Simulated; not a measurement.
One elementary step

Start structure (Si2H8OF2, closed shell), relaxed at PBE0-D4/def2-TZVP:

Si1  (-0.214, 0.332, 0.627)
H2  (-0.136, -1.152, 0.386)
O3  (-1.070, 0.963, -0.609)
Si4  (-1.119, 1.327, -2.204)
H5  (1.161, 0.879, 0.636)
H6  (-0.947, 0.571, 1.883)
H7  (1.675, -1.556, 2.520)
F8  (1.361, -0.789, 2.947)
H9  (1.014, -2.217, 0.699)
F10  (1.687, -2.669, 1.167)
H11  (0.066, 2.144, -2.576)
H12  (-2.361, 2.091, -2.468)
H13  (-1.118, 0.076, -3.007)
(Å)

The step: Si₂H₆O ([SiH3][O][SiH3]) + HF + HF → Si₂H₅OF ([F][SiH2][O][SiH3]) + HF + H₂; bonds formed: Si1–F8, H2–H9, H7–F10; bonds broken: Si1–H2, H7–F8, H9–F10. Program: an electronic-structure code. Basis: def2-TZVPP and def2-QZVPP. Cores are frozen in the correlated methods. Extrapolation: Hartree–Fock as exp(−7.88 √X), correlation as X^−2.97. Energies below are by CCSD(T) at an estimated basis limit (MP2 extrapolated from triple and quadruple zeta, plus CCSD(T) − MP2 in triple zeta).

Q: What are the electronic barrier and the energy of the step, from the start structure to the end structure? (To be estimated.)

A: The calculation gives: Barrier 29.89 kcal/mol; step energy -30.51 kcal/mol (downhill); reverse barrier, their difference, 60.40 kcal/mol. Barrier and step energy count from the start structure, the reverse barrier from the end structure.

The saddle point: One imaginary mode of 999i cm⁻¹.
```json
{"pair": "Si1–F8", "start (Å)": "3.02", "saddle (Å)": "1.91", "end (Å)": "1.62"}
{"pair": "H2–H9", "start (Å)": "1.60", "saddle (Å)": "0.92", "end (Å)": "0.75"}
{"pair": "H7–F10", "start (Å)": "1.75", "saddle (Å)": "1.10", "end (Å)": "0.93"}
{"pair": "Si1–H2", "start (Å)": "1.51", "saddle (Å)": "1.68", "end (Å)": "3.60"}
{"pair": "H7–F8", "start (Å)": "0.93", "saddle (Å)": "1.17", "end (Å)": "1.77"}
{"pair": "H9–F10", "start (Å)": "0.94", "saddle (Å)": "1.25", "end (Å)": "2.69"}
```

Zero-point energy (harmonic, PBE0-D4): ZPE is 49.42 kcal/mol at the start and 47.77 kcal/mol at the saddle, so the barrier goes from 29.89 to 28.23 kcal/mol.

No T1 diagnostic of these runs exceeds 0.013.

Labels in which every atom is bracketed show which atoms are joined, not bond orders.

For scale, one of the runs: CCSD(T)/def2-TZVPP, 289 basis functions, launched by `dft run in.yaml --threads 8 --pin off --events-out ev --progress --plain --max-ram 19148MiB`. The run took 3 min on 8 CPU threads of an Arm Neoverse V2 (shared host), with 9.1 GiB of host memory at its peak.
